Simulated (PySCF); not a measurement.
Screening by computed properties: pick the candidate that meets the target.

Each SMILES stands for a single optimised conformer of the isolated species, non-relativistic unless stated. Electronic properties by PySCF.

The conformers computed, where there is a choice (atom-mapped SMILES and torsion angles):
- `[CH3:1][CH2:2][C:3]1=[CH:4][CH:5]=[CH:6][P@H:7]1=[S:8]`: C1–C2–C3–C4 141°
- `[CH2:1]=[CH:2][c:3]1[cH:4][cH:5][p:6]([PH2:7])[cH:8]1`: C1–C2–C3–C4 -7°, H–P7–P6–C5 180°, H–P7–P6–C5 88°
- `[CH3:1][CH2:2][C:3](=[O:4])[F:5]`: C1–C2–C3–O4 -113°

The conformers of `C=N[C@@]12CCC[C@@H]1O2` aren't listed.

Task: Wanted: dipole moment between 1 D and 4 D (wB97X-D/def2-SVPD) and lowest singlet excitation below 5 eV (TDDFT wB97X-D/def2-SVPD), at GFN2-xTB geometries. Which candidate meets both?
A. `C1C=C[P@H](C=1CC)=S`
B. `CCC(=O)F`
C. `p1c(C)cc(pc1)C`
D. `C=Cc1ccp(P)c1`

Result: C. Computed values:
```csv
species,dipole moment,lowest singlet excitation
C=Cc1ccp(P)c1,0.37 D,4.27 eV
p1c(C)cc(pc1)C,2.21 D,4.13 eV
CCC(=O)F,3.25 D,6.06 eV
C1C=C[P@H](C=1CC)=S,4.65 D,3.65 eV
```

Task: Wanted: electronic spatial extent ⟨r²⟩ about the centre of nuclear charge above 1360 bohr² (wB97X-D/def2-SVPD) and smallest rotational constant below 0.8 GHz (GFN2-xTB), at GFN2-xTB geometries. Which candidate meets both?
A. `p1c(C)cc(pc1)C`
B. `C1C=C[P@H](C=1CC)=S`
C. `C=Cc1ccp(P)c1`
D. `CCC(=O)F`

Result: C. Computed values:
```
            species  electronic spatial extent ⟨r²⟩ about the centre of nuclear charge  smallest rotational constant
           CCC(=O)F                                                          414 bohr²                     3.178 GHz
C1C=C[P@H](C=1CC)=S                                                         1350 bohr²                     0.901 GHz
     p1c(C)cc(pc1)C                                                         1375 bohr²                     0.826 GHz
      C=Cc1ccp(P)c1                                                         1549 bohr²                     0.769 GHz
```

Task: Wanted: lowest triplet excitation (Tamm–Dancoff) below 5 eV (TDA wB97X-D/def2-SVPD) and static isotropic polarisability above 117 au (wB97X-D/def2-SVPD), at GFN2-xTB geometries. Which candidate meets both?
A. `Cc1cc(C)pcp1`
B. `CCC(=O)F`
C. `CCC1=CC=C[P@H]1=S`
D. `C=N[C@@]12CCC[C@@H]1O2`

Result: A. Computed values:
```
               species  lowest triplet excitation (Tamm–Dancoff)  static isotropic polarisability
     CCC1=CC=C[P@H]1=S                                   2.60 eV                         112.1 au
          Cc1cc(C)pcp1                                   2.87 eV                         121.6 au
C=N[C@@]12CCC[C@@H]1O2                                   4.28 eV                          76.9 au
              CCC(=O)F                                   5.50 eV                          40.6 au
```

Task: Wanted: HOMO energy between -10 eV and -9 eV (wB97X-D/def2-SVPD) and HOMO–LUMO gap above 8.25 eV (wB97X-D/def2-SVPD), at GFN2-xTB geometries. Which candidate meets both?
A. `C=Cc1ccp(P)c1`
B. `C(C1=CC=C[P@H]1=S)C`
C. `CCC(=O)F`
D. `C=N[C@@]12CCC[C@@H]1O2`
E. `Cc1cc(C)pcp1`

Result: D. Computed values:
| species | HOMO energy | HOMO–LUMO gap |
| --- | --- | --- |
| CCC(=O)F | -10.94 eV | 12.21 eV |
| C=N[C@@]12CCC[C@@H]1O2 | -9.26 eV | 10.50 eV |
| Cc1cc(C)pcp1 | -8.46 eV | 8.30 eV |
| C(C1=CC=C[P@H]1=S)C | -8.33 eV | 7.95 eV |
| C=Cc1ccp(P)c1 | -8.16 eV | 8.19 eV |

Timing: 5 timed runs behind this (TDDFT wB97X-D/def2-SVPD; inputs of 10 to 17 atoms) took 25 s to 2.8 min of wall time each (median 2.1 min), on one thread of various Arm Neoverse and Intel Xeon processors (where recorded). Some hosts were shared with other jobs.
